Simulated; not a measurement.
Q: Hs II, configuration [Rn] 5f14 6d3 7s2 7p2 (not the ground configuration). All-electron calculation, Dirac Kohn-Sham, PBEsol, spin-unpolarised, spherical densities, finite nucleus; open shells fill j = l - 1/2 first; Fermi nuclear charge, rms radius 5.97 fm (estimated from 0.836 A^(1/3) + 0.57 fm). Program: a radial shooting solver on a logarithmic mesh with Libxc functionals. Some entries of the table are withheld. Estimate them.

orbital  occ.  eigenvalue (hartree)  <r^2> (bohr^2)
1s1/2       2             -6373.624       0.0001602
2s1/2       2             -1272.531        0.002290
2p1/2       2             -1237.773        0.001498
2p3/2       4             -913.3776        0.002647
3s1/2       2             -337.5632         0.01504
3p1/2       2             -320.7411         0.01320
3p3/2       4             -242.9789         0.01917
3d3/2       4                   (1)         0.01409
3d5/2       6                   (2)         0.01562
4s1/2       2             -94.54266         0.06785
4p1/2       2                   (3)         0.06610
4p3/2       4                   (4)         0.09059
4d3/2       4             -51.89196         0.08661
4d5/2       6             -48.23224         0.09373
4f5/2       6             -31.51134             (5)
4f7/2       8             -30.45167             (6)
5s1/2       2             -23.83202          0.2668
5p1/2       2             -20.28556             (7)
5p3/2       4             -14.22593             (8)
5d3/2       4                   (9)          0.4396
5d5/2       6                  (10)          0.4779
6s1/2       2              -4.37588           1.173
6p1/2       2              -3.17810           1.373
5f5/2       6              -2.20783          0.7357
5f7/2       8              -2.04234          0.7747
6p3/2       4              -2.03657           2.029
6d3/2       3              -0.70998           3.728
7s1/2       2              -0.66965           7.018
6d5/2       0              -0.62225           4.238
7p1/2       2              -0.41784           10.01
7p3/2       0              -0.29255           15.31

A: 
(1) 3d3/2 eigenvalue (hartree): -216.5389
(2) 3d5/2 eigenvalue (hartree): -202.6399
(3) 4p1/2 eigenvalue (hartree): -86.42160
(4) 4p3/2 eigenvalue (hartree): -64.59892
(5) 4f5/2 <r^2> (bohr^2): 0.08151
(6) 4f7/2 <r^2> (bohr^2): 0.08468
(7) 5p1/2 <r^2> (bohr^2): 0.2789
(8) 5p3/2 <r^2> (bohr^2): 0.3810
(9) 5d3/2 eigenvalue (hartree): -9.04997
(10) 5d5/2 eigenvalue (hartree): -8.17575

The run behind this took 0.24 s on one thread (processor not recorded).
